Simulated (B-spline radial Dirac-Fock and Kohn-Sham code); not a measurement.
# Scattering functions of At⁶⁺

System: astatine as At⁶⁺ in the configuration 1s2 2s2 2p6 3s2 3p6 3d10 4s2 4p6 4d10 4f14 5s2 5p6 5d10 6s1.

Calculated with a B-spline atomic structure program, using configuration-average Dirac-Fock orbitals. f₀ is the Fourier transform of the spherical electron density, S the Waller-Hartree incoherent function, and s = sin θ/λ. The electron scattering factor follows from the Mott-Bethe formula f_e = 0.023934 Å⁻¹·(Z − f₀)/s².

| s (Å⁻¹) | f₀ | S | f_e (Å) |
| --- | --- | --- | --- |
| 0 | 79.000 | 0.000 | – |
| 0.05 | 78.446 | 0.562 | 62.746 |
| 0.1 | 76.848 | 2.077 | 19.512 |
| 0.15 | 74.379 | 4.153 | 11.298 |
| 0.2 | 71.282 | 6.418 | 8.208 |
| 0.25 | 67.812 | 8.671 | 6.582 |
| 0.3 | 64.197 | 10.859 | 5.532 |
| 0.35 | 60.615 | 12.994 | 4.764 |
| 0.4 | 57.186 | 15.086 | 4.161 |
| 0.45 | 53.980 | 17.135 | 3.666 |
| 0.5 | 51.028 | 19.137 | 3.252 |
| 0.6 | 45.878 | 22.976 | 2.601 |
| 0.7 | 41.594 | 26.548 | 2.120 |
| 0.8 | 37.954 | 29.767 | 1.759 |
| 0.9 | 34.767 | 32.591 | 1.484 |
| 1 | 31.905 | 35.054 | 1.271 |
| 1.1 | 29.302 | 37.240 | 1.102 |
| 1.2 | 26.936 | 39.230 | 0.965 |
| 1.4 | 22.908 | 42.822 | 0.758 |
| 1.6 | 19.815 | 46.053 | 0.609 |
| 1.8 | 17.551 | 49.003 | 0.498 |
| 2 | 15.915 | 51.703 | 0.413 |
| 2.5 | 13.228 | 57.314 | 0.275 |
| 3 | 11.090 | 61.340 | 0.197 |
| 3.5 | 9.118 | 64.229 | 0.148 |
| 4 | 7.498 | 66.427 | 0.116 |
| 5 | 5.544 | 69.637 | 0.076 |
| 6 | 4.634 | 71.864 | 0.053 |

f₀ starts at the number of electrons, 79, and has fallen to half at s ≈ 0.76 Å⁻¹. The sum of ⟨r²⟩ over the electrons is 30.37 bohr². For an ion f_e diverges as s goes to zero, because of the net charge.
